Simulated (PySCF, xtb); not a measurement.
One start, two levels: [BFH]+ (intended: bonds B1–F2, B1–H3), every atom displaced at random, sigma 0.40 A.

```xyz
3

B     -0.2436    -0.1823     0.0073
F     -0.2410     0.4002    -0.8149
H      0.4846    -0.2178     0.8075
```
Charge +1, spin multiplicity 1.

With GFN2-xTB as run in xtb 6.7.1 the first stationary point (minimum) lies 85.9 kcal/mol below the start; the intended bonds are there; point group C∞v.

Problem. What does B3LYP-D3(BJ)/def2-SVP, restricted, density fitting (PySCF) give from the same start?

Solution. The same connectivity: the first stationary point (minimum) lies 89.0 kcal/mol below the start; the intended bonds are there; point group C∞v.
Distances (Å): B1–F2 1.216, B1–H3 1.192; angles (°): F2–B1–H3 179.8.  Bonds are judged by distance (1.2 times the sum of covalent radii, 1.32 for bridging hydrogen, 1.5 where pieces are held stiffly; atoms across a flat four-ring of two O, N, S or halogen bridges, and doubly bridged s-block atoms, are not joined).
